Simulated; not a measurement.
Consider the redistribution: `[OH][Ti]([OH])([OH])[Cl]` + `CC(C)[O][Hf]([OH])([OH])[F]` → `CC(C)[O][Ti]([OH])([OH])[OH]` + `[OH][Hf]([OH])([F])[Cl]`.

Computed with an electronic-structure code on PBE0-D4/def2-TZVP structures; ΔE is electronic, products minus reactants. CCSD(T)/CBS adds triple-zeta CCSD(T) − MP2 to the extrapolated MP2 energy (def2 sets, frozen cores). Functionals use def2-TZVPP. B3LYP here is the variant with VWN-RPA as its local correlation; programs differ in this. HSE06 is defined as in plane-wave codes. Elements past krypton have def2 core potentials. For Hf, Ti outer-core shells are correlated without core-valence functions, which leaves a few kJ/mol of doubt a bond. Scalar relativity is left out up to krypton. One conformer a species, not always the lowest.

| level | ΔE (kJ/mol) | difference from CCSD(T)/CBS |
| --- | --- | --- |
| LDA (SPW92) | -6.4 | 2.8 |
| B97M-V | -7.8 | 1.4 |
| B3LYP-D4 | -7.3 | 1.9 |
| HSE06-D4 | -7.9 | 1.3 |
| CAM-B3LYP-D4 | -6.5 | 2.7 |
| revPBE | -4.5 | 4.7 |
| r2SCAN | -7.1 | 2.1 |
| CCSD(T)/def2-TZVPP | -8.0 | 1.2 |
| HF/CBS(def2) | -5.9 | 3.3 |
| CCSD/CBS(def2) | -9.5 | -0.3 |
| CCSD(T)/CBS | -9.2 | 0 |

Largest T1 diagnostic among the species: 0.024, so the coupled-cluster value is less sure than usual.

The D4 term adds −4.2 kJ/mol with B3LYP and −2.6 kJ/mol with PBE0; it sums over pairs of atoms, weighted by their polarisabilities, and B3LYP, whose exchange is more repulsive, gets the larger term. Leaving LDA and LC-ωPBE aside and taking each functional with its dispersion term where it has one, the values, not all of them listed here, spread over 7.4 kJ/mol, from revPBE-D4 to B2PLYP.

CCSD(T)/CBS has its own doubt, a few kJ/mol and more with outer-core shells, so smaller differences from it don't rank the levels.

Wall-clock times of runs on species here (7 to 18 atoms): revPBE-D4/def2-TZVPP single point (4 runs), 1.5 to 7 s each on 3 to 4 threads, plus one NVIDIA H100 GPU for 2 of the runs; PBE0-D4/def2-TZVP vibrational analysis (2 runs), 72 s to 2.2 min each on 4 threads. They ran on AMD EPYC 7R13 or Arm Neoverse V1 (where recorded). Some hosts and some GPUs were shared with other jobs. The program was a development build.
